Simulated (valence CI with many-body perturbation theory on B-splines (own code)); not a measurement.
# Which ion has this spectrum?

A relativistic CI+MBPT calculation for an atom or ion with 23 electrons gives these levels (eV):

```json
{"J": "5/2", "Parity": "even", "E": "0.00", "g": "1.20"}
{"J": "5/2", "Parity": "even", "E": "349.59", "g": "1.29"}
{"J": "11/2", "Parity": "even", "E": "363.76", "g": "1.07"}
{"J": "7/2", "Parity": "even", "E": "364.85", "g": "1.15"}
{"J": "3/2", "Parity": "even", "E": "370.16", "g": "1.08"}
{"J": "9/2", "Parity": "even", "E": "375.36", "g": "1.11"}
{"J": "5/2", "Parity": "even", "E": "383.39", "g": "1.10"}
{"J": "7/2", "Parity": "even", "E": "389.34", "g": "1.04"}
{"J": "1/2", "Parity": "even", "E": "394.22", "g": "1.65"}
```

The energies are calculated, and their last digits are not significant.

Problem. Which is it?
A. Sg83+
B. Db82+
C. Bh84+
D. Hs85+

Solution. B. Db82+, ground level (3d3/2^4 3d5/2) J=5/2.

The calculation behind this took 63 s (wall time) on one thread of Arm Neoverse V2. The host was shared, so the time is rough.
